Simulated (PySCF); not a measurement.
## Static response to an electric field

Species: ZnMe(SMe), C₂H₆SZn (singlet state).
Structure used (PBE0-D3(BJ)/def2-SVP), in Å, numbered top down from 1:
```xyz
10
C2H6SZn angstrom
Zn     0.336   -0.765    0.356
C      0.346   -0.798    2.295
H     -0.674   -0.703    2.700
H      0.952    0.026    2.705
H      0.769   -1.744    2.667
S      0.339   -0.749   -1.832
C     -0.375    0.907   -2.148
H     -1.394    1.006   -1.750
H     -0.426    1.027   -3.239
H      0.253    1.716   -1.749
```

Level: PBE0/def2-SVPD (PySCF), static field, nuclei fixed, core orbitals frozen in the response. The polarisability tensor in these axes (au):

```
x   59.81 -3.18  2.88
y   -3.18 65.88 -6.99
z    2.88 -6.99 95.51
```

What are the eigenvalues, a third of the trace, and Δα (Δα² = ½Σ(αi − αj)² over the three pairs)?

Principal values 58.45, 65.34 and 97.41 au; mean 73.73 au = 10.93 Å³ = 12.16 × 10⁻⁴⁰ C²·m²/J; Δα = 36.01 au (49 % of the mean).

What is the dipole moment, and where does it point?

(-0.52, 1.18, 1.33) D, 1.85 D in size, pointing from the negative to the positive side. Measured along this direction, the outermost atoms are S6 at the negative end and H4 and H3 at the positive end.

What molar refraction does this α imply?

Lorentz–Lorenz: R = (4π/3)N_A α = 2.5225 cm³/(mol·Å³) × 10.93 Å³ = 27.6 cm³/mol, in the limit of long wavelengths.

Find the Langevin capture rate constant for H3+ (3.023 u) meeting this molecule (125.948 u), k = 2.342 × 10⁻⁹ cm³/s × √(α in Å³ / reduced mass in u).

The reduced mass is 2.95 u, so k = 4.51 × 10⁻⁹ cm³/s. The formula leaves out the permanent dipole, which adds to the capture rate.

Along which axes do the principal values lie, and how far do the nuclei extend along each?

Largest value along (0.09, -0.22, 0.97), where the nuclei span 6.46 Å; middle along (-0.38, 0.89, 0.24), 2.25 Å; least along (0.92, 0.40, 0.00), 1.80 Å. The response follows the extents in order.

What would n − 1 = 2πNα be for an ideal gas of these molecules at 273.15 K and 1 atm, electronic part alone?

N = p/kT = 2.6868 × 10¹⁹ cm⁻³, so n − 1 = 2π × N × 10.93 × 10⁻²⁴ cm³ = 1845 × 10⁻⁶ at long wavelengths, for an ideal gas.

Isolated species at its PBE0-D3(BJ)/def2-SVP geometry, gas phase.

Timing: the TDDFT PBE0/def2-SVPD run behind this (10 atoms in its input) took 20 s of wall time on one thread of Intel Xeon 6975P-C, with a peak memory of 0.74 GiB. The host was shared with other jobs, which can slow a run.
